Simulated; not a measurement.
Ionisation ladder of technetium, from Tc XXIII to Tc XLIII. Each ion is in the ground configuration listed by NIST, and IE = E(next ion) - E(this ion), with E = 0 for the bare nucleus. All-electron calculation, scalar-relativistic Kohn-Sham, LDA (Slater exchange, VWN5 correlation), spin-polarised, spherical densities, finite nucleus; open shells are filled with parallel spins first (spin-orbit coupling, left out, can overturn this in heavy ions); Fermi nuclear charge, rms radius 4.4112 fm. Program: a radial shooting solver on a logarithmic mesh with Libxc functionals.

species     configuration  E (hartree)  IE, Delta-SCF (eV)  <r> HOMO (bohr)  IE, NIST (eV)       kind  error (eV)
Tc XXIII         [Ar] 3d3  -3999.47174              1033.6            0.342           1032     theory        +1.6
Tc XXIV          [Ar] 3d2  -3961.48729              1098.7            0.337           1102     theory        -3.3
Tc XXV           [Ar] 3d1  -3921.10944              1165.0            0.332           1166     theory        -1.0
Tc XXVI              [Ar]  -3878.29742              1363.8            0.366           1354  semi-emp.        +9.8
Tc XXVII     [Ne] 3s2 3p5  -3828.18051              1424.0            0.363           1412  semi-emp.       +12.4
Tc XXVIII    [Ne] 3s2 3p4  -3775.85106              1483.7            0.359           1480  semi-emp.        +4.2
Tc XXIX      [Ne] 3s2 3p3  -3721.32443              1561.6            0.355           1559  semi-emp.        +2.6
Tc XXX       [Ne] 3s2 3p2  -3663.93488              1624.5            0.352           1638  semi-emp.       -13.5
Tc XXXI      [Ne] 3s2 3p1  -3604.23450              1686.9            0.349           1689  semi-emp.        -2.1
Tc XXXII         [Ne] 3s2  -3542.24241              1836.8            0.358           1838  semi-emp.        -1.2
Tc XXXIII        [Ne] 3s1  -3474.74113              1903.7            0.355         1900.3  semi-emp.        +3.4
Tc XXXIV             [Ne]  -3404.78094              4540.5            0.127           4505  semi-emp.       +35.5
Tc XXXV      [He] 2s2 2p5  -3237.92066              4714.1            0.126           4681  semi-emp.       +33.1
Tc XXXVI     [He] 2s2 2p4  -3064.67944              4885.5            0.125           4874  semi-emp.       +11.5
Tc XXXVII    [He] 2s2 2p3  -2885.14086              5119.7            0.123           5060  semi-emp.       +59.7
Tc XXXVIII   [He] 2s2 2p2  -2696.99627              5302.2            0.122           5361  semi-emp.       -58.8
Tc XXXIX     [He] 2s2 2p1  -2502.14376              5482.1            0.121           5570  semi-emp.       -87.9
Tc XL            [He] 2s2  -2300.67879              5834.4            0.140           5838  semi-emp.        -3.6
Tc XLI           [He] 2s1  -2086.26752              6008.7            0.139         6008.4     theory        +0.3
Tc XLII              [He]  -1865.45299               25005           0.0341        25004.5     theory        +0.6
Tc XLIII              1s1   -946.52982               25756           0.0338        25787.0     theory       -30.7

Reference values: NIST Atomic Spectra Database (exp. = measured, semi-emp. = semi-empirical, theory = theoretical value adopted there). Errors are taken from the NIST values before rounding. The ionisation energy per charge of the ion left behind rises most, in proportion, at Tc XLII ([He]), from 146.55 to 595.36 eV. Against the entries that are not theoretical the mean signed error is +0.1 % and the largest -1.6 %. Open shells are spherical and high-spin; term and fine-structure splittings are not resolved.

Run times: 21 timed runs behind this took 0.02 to 0.11 s of wall time each (median 0.07 s), on one thread (processor not recorded).
